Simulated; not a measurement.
Species: the sulfur ion S2+. Configuration: [Ne] 3s2 3p2 (the NIST ground configuration). Method: Dirac Kohn-Sham, B86b exchange with PBE correlation, spin-unpolarised, spherical densities, point nucleus; open shells are shared between the two j in proportion to 2j + 1; computed with a radial shooting solver on a logarithmic mesh with Libxc functionals.

Unscreened Slater integrals over Kohn-Sham orbitals (hartree). Large and small components are both included. Empty in this configuration: 3d3/2.

\begin{tabular}{lr}
integral & value \\ \hline
F0(3p3/2,3p3/2) & 0.51075 \\
F2(3p3/2,3p3/2) & 0.26013 \\
F0(3p3/2,3p1/2) & 0.51157 \\
G2(3p3/2,3p1/2) & 0.26050 \\
F0(3p3/2,3s1/2) & 0.53837 \\
G1(3p3/2,3s1/2) & 0.35872 \\
F0(3p3/2,2p3/2) & 0.69291 \\
F2(3p3/2,2p3/2) & 0.12026 \\
G0(3p3/2,2p3/2) & 0.048801 \\
G2(3p3/2,2p3/2) & 0.048597 \\
F0(3p3/2,3d3/2) & 0.43267 \\
F2(3p3/2,3d3/2) & 0.20637 \\
G1(3p3/2,3d3/2) & 0.25854 \\
G3(3p3/2,3d3/2) & 0.15496 \\
F0(3p1/2,3p1/2) & 0.51241 \\
F0(3p1/2,3s1/2) & 0.53935 \\
G1(3p1/2,3s1/2) & 0.35965 \\
F0(3p1/2,2p3/2) & 0.69497 \\
G2(3p1/2,2p3/2) & 0.048592 \\
F0(3p1/2,3d3/2) & 0.43319 \\
G1(3p1/2,3d3/2) & 0.25856 \\
F0(3s1/2,3s1/2) & 0.57126 \\
F0(3s1/2,2p3/2) & 0.75731 \\
G1(3s1/2,2p3/2) & 0.057626 \\
F0(3s1/2,3d3/2) & 0.45004 \\
G2(3s1/2,3d3/2) & 0.18902 \\
F0(2p3/2,2p3/2) & 2.0749 \\
F2(2p3/2,2p3/2) & 0.96004 \\
F0(2p3/2,3d3/2) & 0.52046 \\
F2(2p3/2,3d3/2) & 0.063604 \\
G1(2p3/2,3d3/2) & 0.034782 \\
G3(2p3/2,3d3/2) & 0.019470 \\
F0(3d3/2,3d3/2) & 0.38099 \\
F2(3d3/2,3d3/2) & 0.18428 \\
\end{tabular}

Timing: the run behind this took 0.08 s of wall time on one thread (processor not recorded).
